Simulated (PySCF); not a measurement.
Molecule: SMILES CCBSC, C3H9BS.

Molfile (atoms numbered from 1):
```
C3H9BS
     RDKit          3D

 14 13  0  0  0  0  0  0  0  0999 V2000
   -2.4037   -0.0300   -0.1617 C   0  0  0  0  0  0  0  0  0  0  0  0
   -1.2693    0.9782   -0.3435 C   0  0  0  0  0  0  0  0  0  0  0  0
    0.1279    0.4725    0.1631 B   0  0  0  0  0  0  0  0  0  0  0  0
    1.5787    0.7578   -0.8155 S   0  0  0  0  0  0  0  0  0  0  0  0
    2.9521    0.1009    0.1764 C   0  0  0  0  0  0  0  0  0  0  0  0
   -3.3774    0.3903   -0.4580 H   0  0  0  0  0  0  0  0  0  0  0  0
   -2.4864   -0.3565    0.8868 H   0  0  0  0  0  0  0  0  0  0  0  0
   -2.2394   -0.9331   -0.7704 H   0  0  0  0  0  0  0  0  0  0  0  0
   -1.4851    1.8800    0.2646 H   0  0  0  0  0  0  0  0  0  0  0  0
   -1.2249    1.3340   -1.3866 H   0  0  0  0  0  0  0  0  0  0  0  0
    0.2491   -0.1033    1.2225 H   0  0  0  0  0  0  0  0  0  0  0  0
    3.2003    0.7915    0.9931 H   0  0  0  0  0  0  0  0  0  0  0  0
    2.6961   -0.8832    0.5886 H   0  0  0  0  0  0  0  0  0  0  0  0
    3.8237    0.0018   -0.4838 H   0  0  0  0  0  0  0  0  0  0  0  0
  1  2  1  0
  2  3  1  0
  3  4  1  0
  4  5  1  0
  1  6  1  0
  1  7  1  0
  1  8  1  0
  2  9  1  0
  2 10  1  0
  3 11  1  0
  5 12  1  0
  5 13  1  0
  5 14  1  0
M  END
```

Spin–spin couplings on one PBE0-D3(BJ)/def2-SVP geometry, PySCF, gas phase, non-relativistic, equivalent pairs averaged (spin–dipole term only in couplings to heteroatoms); isotopes ¹³C, ¹H, ¹¹B, ³³S; basis pcJ-1.

Question: How do the couplings (Hz) change with the functional? Times are CPU seconds on 1 thread of an Arm Neoverse V2, shared host.

Answer: 
| functional | functions | ¹J(C5,H12) | ¹J(C1,H6) | ¹J(B3,H11) | ¹J(C2,H9) | ¹J(C2,B3) | ¹J(C1,C2) | ¹J(B3,S4) | core-s |
| --- | --- | --- | --- | --- | --- | --- | --- | --- | --- |
| HF | 229 | 179.8 | 160.6 | 158.8 | 148.1 | 79.8 | 60.6 | 7.1 | 26 |
| LDA | 229 | 113.3 | 101.3 | 114.9 | 94.1 | 40.3 | 20.0 | -14.0 | 17 |
| PBE | 229 | 135.2 | 121.6 | 137.5 | 112.5 | 51.5 | 28.8 | -11.8 | 25 |
| KT2 | 229 | 143.6 | 127.6 | 143.4 | 117.5 | 41.8 | 20.5 | -11.1 | 25 |
| PBE0 | 229 | 139.7 | 125.6 | 138.8 | 116.2 | 55.2 | 33.2 | -8.0 | 32 |
| B97-2 | 229 | 133.7 | 120.1 | 140.8 | 110.4 | 57.3 | 32.9 | -3.5 | 31 |
| BHandHLYP | 229 | 159.1 | 143.1 | 153.2 | 132.5 | 64.7 | 42.8 | -3.4 | 36 |
| CAM-B3LYP | 229 | 145.2 | 130.5 | 143.4 | 120.8 | 56.6 | 34.7 | -7.9 | 46 |
